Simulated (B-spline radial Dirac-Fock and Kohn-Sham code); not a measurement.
# Ionisation of each subshell: Cf⁶⁸⁺

System: the Cf⁶⁸⁺ ion, configuration [Ar] 3d10 4s2; nuclear rms radius 5.8435 fm (A = 251).

Method: Dirac-Fock energy differences between relaxed states, corrected for Breit and QED terms. Computed with a radial B-spline solver. Electron correlation is not included. Energies are counted from the vacuum level.

All terms are in eV, carry their sign (relaxation lowers the binding energy) and add up to the binding energy; ⟨r⟩ is the mean radius of the orbital in the initial state.

```
subshell  −ε (Koopmans)  relaxation    Breit  self-energy  vacuum polarisation  binding energy  ⟨r⟩ (bohr)
      1s       140529.8      -62.77  -597.51      -444.14               122.17        139547.5       0.012
      2s        30680.4      -22.39   -78.20       -76.45                20.49         30523.8       0.051
   2p1/2        29796.4      -27.85  -128.78        -9.46                 3.06         29633.3       0.041
   2p3/2        24497.3      -21.49   -65.65        -7.33                -0.56         24402.3       0.052
      3s        11048.6       -3.86   -18.07       -18.76                 5.04         11012.9       0.131
   3p1/2        10655.3       -4.85   -29.22        -2.93                 0.85         10619.2       0.123
   3p3/2         9346.2       -3.42   -14.56        -2.23                -0.18          9325.8       0.141
   3d3/2         8770.2       -5.04   -13.40         0.94                -0.20          8752.5       0.121
   3d5/2         8512.3       -4.41    -9.30         0.31                -0.19          8498.7       0.126
      4s         5443.2       -0.37    -6.38        -6.50                 1.75          5431.7       0.259
```

For the deepest level, K (1s), the Breit terms make up -0.428 % of the binding energy, QED -0.231 % and orbital relaxation -0.045 %.

Spin-orbit splittings: 2p 5231.0 eV, 3p 1293.4 eV, 3d 253.8 eV.

Going to the tabulated ground configuration of the next ion removes an electron from N1 (4s), computed at 5431.7 eV. NIST lists 5430 ± 50 eV as the ionisation energy of this species (theoretical), -1.66 eV from the computed value, within the stated uncertainty.
